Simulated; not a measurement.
Results of a calculation; reference values are marked as such.
Valence configurations of Bh I (all share [Rn]). Code: a radial shooting solver on a logarithmic mesh with Libxc functionals. Model: Dirac Kohn-Sham, PBE, spin-unpolarised, spherical densities, point nucleus; open shells fill j = l - 1/2 first. Energies are relative to 5f14 6d5 7s2; eigenvalues in eV.

valence               E (eV)  e(5f5/2)  e(5f7/2)  e(6d3/2)  e(6d5/2)  e(7p1/2)
5f14 6d5 7s2           0.000   -36.926   -32.851    -4.982    -3.403         -
5f14 6d6 7s1           3.807   -35.944   -31.870    -4.421    -2.915         -
5f14 6d5 7p2          10.166   -39.296   -35.220    -6.951    -5.261    -3.368
5f13 6d6 7s2          31.833   -42.683   -38.479    -6.070    -4.252         -
5f13 6d5 7s2 7p1      34.242   -45.278   -41.072    -7.958    -6.003    -3.145
5f13 6d5 7p3          47.861   -48.667   -44.459   -10.856    -8.774    -4.863
5f12.5 6d6 7s2 7p0.5  50.846   -46.903   -42.634    -7.593    -5.589    -2.760
5f12 6d5 7s2 7p2      75.976   -53.997   -49.658   -11.144    -8.821    -4.067
5f12 6d5.5 7p3.5      89.791   -56.519   -52.181   -13.567   -11.180    -5.680
5f12 6d5 7p4          94.102   -58.402   -54.061   -14.958   -12.490    -6.339

NIST lists [Rn] 5f14 6d5 7s2 as the ground configuration; this level of theory agrees among the configurations tried. The energies are those of spherical spin-averaged densities, not of single terms.

Time and hardware: 10 timed runs behind this needed 0.24 to 0.52 s of wall time each (median 0.34 s), on one thread (processor not recorded).
